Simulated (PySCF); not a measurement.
Ga2(mu-NH2)2(Cl)4 (Cl4Ga2H4N2), SMILES [Cl][Ga]([Cl])[NH2].[Ga]([Cl])([Cl])[NH2] (of the two monomers; the molecule is their bridged dimer), neutral, multiplicity 1.

Geometry: B3LYP-D3(BJ)/def2-SVP. The isomer is the one that the SMILES or the coordinates give; other isomers of the formula were not compared. Other conformers were not sampled.

Level of theory: CAM-B3LYP/def2-SVP (PySCF).

Symmetry labels are those of the subgroup D2h that the program uses (full group D2h).

Computed valence orbital energies around the gap with their symmetry:
| orbital | symmetry | energy (eV) |
|---|---|---|
| HOMO−7 | B3u | -10.63 |
| HOMO−6 | Ag | -10.57 |
| HOMO−5 | Au | -10.33 |
| HOMO−4 | B1g | -10.32 |
| HOMO−3 | B1u | -10.22 |
| HOMO−2 | B2u | -10.21 |
| HOMO−1 | B3g | -10.15 |
| HOMO | B2g | -10.11 |
| LUMO | Ag | 0.24 |
| LUMO+1 | B3u | 1.24 |
| LUMO+2 | B1u | 1.41 |
| LUMO+3 | Ag | 1.98 |
